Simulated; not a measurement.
Values are calculated unless marked as measured or tabulated.
I3+, configuration [Kr] 4d10 5s1 5p2 6s1 (not the ground configuration).

Code: a radial shooting solver on a logarithmic mesh with Libxc functionals. Model: Dirac Kohn-Sham, exchange-only LDA, spin-unpolarised, spherical densities, finite nucleus; open shells are shared between the two j in proportion to 2j + 1; Fermi nuclear charge, rms radius 4.75 fm.

Energy parts (hartree):
| part | energy |
|---|---|
| total | -7104.72031 |
| kinetic | 7532.12181 |
| electron-nucleus | -17211.71714 |
| Hartree | 2744.32674 |
| exchange | -169.45171 |

Orbitals (lengths in bohr, moments of r in powers of bohr; r(90%) holds 90 % of the orbital's charge):
orbital      occ.  eigenvalue (hartree)  r(90%)      <r^4>
1s1/2           2             -1211.183  0.0490  2.650e-06
2s1/2           2             -188.2500   0.181  0.0004506
2p1/2           2             -176.8062   0.162  0.0002873
2p3/2           4             -165.8433   0.169  0.0003447
3s1/2           2             -39.05977   0.462    0.01946
3p1/2           2             -34.31770   0.458    0.01852
3p3/2           4             -32.25563   0.474    0.02133
3d3/2           4             -23.86446   0.451    0.01736
3d5/2           6             -23.43037   0.456    0.01814
4s1/2           2              -7.96132    1.07     0.5634
4p1/2           2              -6.30335    1.13     0.7015
4p3/2           4              -5.89656    1.17     0.8103
4d3/2           4              -3.22224    1.38      1.560
4d5/2           6              -3.15803    1.40      1.636
5s1/2           1              -1.82916    2.57      18.84
5p1/2    0.666667              -1.40423    2.91      30.65
5p3/2     1.33333              -1.34548    3.00      34.87
6s1/2           1              -0.69554    5.35      359.2

The highest occupied level is 6s1/2 at -18.926 eV. The electron density at the nucleus is 2.48e+05 e/bohr^3. The density falls to 0.001 e/bohr^3 at r = 4.62 bohr.

Timing: the calculation behind this took 0.17 s (wall time) on one thread of Arm Neoverse N1. The host was shared with other jobs.
